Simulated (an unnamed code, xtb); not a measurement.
One start relaxed at several levels (xtb for GFN2-xTB, else the unnamed code in def2-TZVP; the unnamed code runs restricted): C3H8Ge2 (intended: SMILES [GeH3][CH2][C]1=[CH][GeH2]1), every atom displaced at random, sigma 0.10 A.

```xyz
13

Ge     0.9538     1.5456    -0.8931
C     -0.4251     0.1626    -1.1839
C     -0.4129    -0.6534     0.1516
C     -1.4054    -0.6930     1.1875
Ge     0.1330    -1.5348     1.3331
H      2.3013     1.0439    -0.6297
H      0.3738     2.7039     0.2443
H      1.1137     2.4137    -2.4571
H     -1.5260     0.6659    -1.3137
H     -0.3917    -0.7041    -1.9062
H     -2.2497    -0.9335     1.9630
H      0.3034    -3.1905     1.1373
H      1.2319    -0.8263     2.3669
```
Charge 0, spin multiplicity 1.

Bonds are judged by distance (1.2 times the sum of covalent radii, 1.32 for bridging hydrogen, 1.5 where pieces are held stiffly; atoms across a flat four-ring of two O, N, S or halogen bridges, and doubly bridged s-block atoms, are not joined).

| level | first stationary point | lowering from it (kcal/mol) | final structure | point group | C–C bonds (Å) | C–Ge bonds (Å) | C–H bonds (Å) | lowest mode (cm⁻¹) | rough cost (core-s, shared machine) |
|---|---|---|---|---|---|---|---|---|---|
| GFN2-xTB | minimum | 0.0 | same bonds | C1 | 1.343 to 1.472 | 1.902 to 1.979 | 1.076 to 1.095 | 42 | - |
| PBE | minimum | 0.0 | same bonds | C1 | 1.335 to 1.475 | 1.924 to 1.993 | 1.092 to 1.103 | 47 | 700 |
| PBE0 | minimum | 0.0 | same bonds | C1 | 1.325 to 1.471 | 1.905 to 1.974 | 1.084 to 1.095 | 48 | 1000 |

The multiplicity was held at 1; other spin states were not compared, and one may lie lower.
GFN2-xTB: Another start of this set ends 22.1 kcal/mol lower at this level (C3H6Ge + GeH2, closest contact C···Ge 2.59 Å; Cs).
PBE: Another start of this set ends 6.43 kcal/mol lower at this level ([CH3][GeH2][C]1=[CH][GeH2]1; C1).
PBE0: Another start of this set ends 6.70 kcal/mol lower at this level ([CH3][GeH2][C]1=[CH][GeH2]1; C1).
